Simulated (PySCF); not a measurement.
A survey of $^{29}$Si NMR shifts

PySCF calculation with structure optimised with GFN2-xTB and shieldings: GIAO PBE0/pcSseg-1; no solvent model, a single conformation, relativity neglected, rapidly exchanging positions averaged.

Shieldings were converted by a linear fit to measured shifts: $^{29}$Si: δ = 279.94 − 0.822σ (rms 8.9 ppm, 72 shifts, 25.8 ppm with the 6 outliers that the fit left out vs TMS, solution or neat liquid). Occasional misses reach two or three times the rms, and more in compound classes unlike the fitted ones.

**Question.** Give the $^{29}$Si shifts of `CO[Si@H](CCl)[SiH2][SiH2]Cl`, `[SiH3]O[Si@H](CCl)[SiH2]CCl`, `[SiH3]O/C(=C/Cl)C(Cl)Cl`, `C=C(C=O)O[SiH2]N([SiH3])[SiH3]`, `C[C@]1(C=O)O[SiH2]N([SiH3])[SiH2]1`, `CN[SiH](NC)[Si](O)(O)[SiH3]`, `C[Si@@H](O)C=O`.

**Answer.** 
```
                                                         compound                                             environment  δ (ppm)
        [CH3:1][O:2][Si@H:3]([CH2:4][Cl:5])[SiH2:6][SiH2:7][Cl:8]                      Si3: silicon bonded to C, O, Si, H    -12.0
        [CH3:1][O:2][Si@H:3]([CH2:4][Cl:5])[SiH2:6][SiH2:7][Cl:8]                      Si7: silicon bonded to Cl, Si, 2 H    -33.2
        [CH3:1][O:2][Si@H:3]([CH2:4][Cl:5])[SiH2:6][SiH2:7][Cl:8]                        Si6: silicon bonded to 2 Si, 2 H   -115.5
        [SiH3:1][O:2][Si@H:3]([CH2:4][Cl:5])[SiH2:6][CH2:7][Cl:8]                      Si3: silicon bonded to C, O, Si, H    -15.7
        [SiH3:1][O:2][Si@H:3]([CH2:4][Cl:5])[SiH2:6][CH2:7][Cl:8]                           Si1: silicon bonded to O, 3 H    -39.5
        [SiH3:1][O:2][Si@H:3]([CH2:4][Cl:5])[SiH2:6][CH2:7][Cl:8]                       Si6: silicon bonded to C, Si, 2 H    -71.1
                                          [SiH3]O/C(=C/Cl)C(Cl)Cl                                silicon bonded to O, 3 H    -37.6
  [CH2:1]=[C:2]([CH:3]=[O:4])[O:5][SiH2:6][N:7]([SiH3:8])[SiH3:9]                        Si6: silicon bonded to N, O, 2 H    -30.6
  [CH2:1]=[C:2]([CH:3]=[O:4])[O:5][SiH2:6][N:7]([SiH3:8])[SiH3:9]                    Si8/9: silicon bonded to N, 3 H (×2)    -50.8
[CH3:1][C@:2]1([CH:3]=[O:4])[O:5][SiH2:6][N:7]([SiH3:8])[SiH2:9]1  Si6: silicon bonded to N, O, 2 H, in a 5-membered ring    -10.9
[CH3:1][C@:2]1([CH:3]=[O:4])[O:5][SiH2:6][N:7]([SiH3:8])[SiH2:9]1  Si9: silicon bonded to C, N, 2 H, in a 5-membered ring    -17.4
[CH3:1][C@:2]1([CH:3]=[O:4])[O:5][SiH2:6][N:7]([SiH3:8])[SiH2:9]1                           Si8: silicon bonded to N, 3 H    -58.9
[CH3:1][NH:2][SiH:3]([NH:4][CH3:5])[Si:6]([OH:7])([OH:8])[SiH3:9]                        Si6: silicon bonded to 2 O, 2 Si      0.2
[CH3:1][NH:2][SiH:3]([NH:4][CH3:5])[Si:6]([OH:7])([OH:8])[SiH3:9]                       Si3: silicon bonded to 2 N, Si, H    -27.5
[CH3:1][NH:2][SiH:3]([NH:4][CH3:5])[Si:6]([OH:7])([OH:8])[SiH3:9]                          Si9: silicon bonded to Si, 3 H   -111.7
                                                   C[Si@@H](O)C=O                             silicon bonded to 2 C, O, H    -31.1
```

**Question.** Match the shifts -20.8, -35.9, -59.9, -74.7 ppm to `O=C([SiH3])CC(Cl)(Cl)Cl`, `C#CC(=C=S)[SiH2]CC`, `F[C@H](Cl)[SiH2]CCCl`, `O=C[C@H]([SiH3])C(Cl)(Cl)Cl`.

**Answer.** -20.8: C#CC(=C=S)[SiH2]CC (silicon bonded to 2 C, 2 H); -35.9: F[C@H](Cl)[SiH2]CCCl (silicon bonded to 2 C, 2 H); -59.9: O=C[C@H]([SiH3])C(Cl)(Cl)Cl (silicon bonded to C, 3 H); -74.7: O=C([SiH3])CC(Cl)(Cl)Cl (silicon bonded to C, 3 H).

Cost: 11 timed runs behind this (PBE0/pcSseg-1 NMR shielding; inputs of 11 to 23 atoms) took 18 s to 2.2 min of wall time each (median 71 s), on one thread of Arm Neoverse N1 or Arm Neoverse V2. The hosts were shared with other jobs, which can slow a run.
